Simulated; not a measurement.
Sg4+, 102 electrons, occupied as [Rn] 5f14 6d2. All-electron calculation, scalar-relativistic Kohn-Sham, exchange-only B88, spin-polarised, spherical densities, finite nucleus; open shells are filled with parallel spins first (spin-orbit coupling, left out, can overturn this in heavy ions); Fermi nuclear charge, rms radius 5.97 fm (estimated from 0.836 A^(1/3) + 0.57 fm). Program: a radial shooting solver on a logarithmic mesh with Libxc functionals.

Normalised radial functions P(r) = r R(r), r in bohr:

r,6p down,5f up
0.001835,0.0111,0.0000
0.002487,0.0176,0.0000
0.003344,0.0272,0.0000
0.004532,0.0420,0.0000
0.006093,0.0630,0.0001
0.008258,0.0928,0.0002
0.01119,0.1306,0.0006
0.01505,0.1707,0.0016
0.02039,0.2021,0.0045
0.02742,0.1998,0.0120
0.03716,0.1325,0.0308
0.05036,-0.0157,0.0740
0.0677,-0.1942,0.1585
0.09176,-0.2794,0.3059
0.1234,-0.1259,0.4943
0.1672,0.2202,0.6432
0.2266,0.3809,0.5756
0.3046,0.0478,0.1722
0.4129,-0.4752,-0.4923
0.5551,-0.4424,-1.0390
0.7523,0.2681,-1.1757
1.011,0.9198,-0.9272
1.371,0.9872,-0.5433
1.858,0.6017,-0.2380
2.498,0.2260,-0.0759
3.385,0.0458,-0.0146
4.551,0.0046,-0.0015
6.168,0.0002,-0.0001

6p down: eigenvalue -78.346 eV, 4 radial nodes at r = 0.0490, 0.139, 0.313, 0.682 bohr, <r> = 1.34 bohr, 90 % of the charge inside 1.92 bohr. 5f up: eigenvalue -69.159 eV, 1 radial node at r = 0.332 bohr, <r> = 0.860 bohr, 90 % of the charge inside 1.33 bohr.

Cost: the run behind this took 0.5 s of wall time on one thread (processor not recorded).
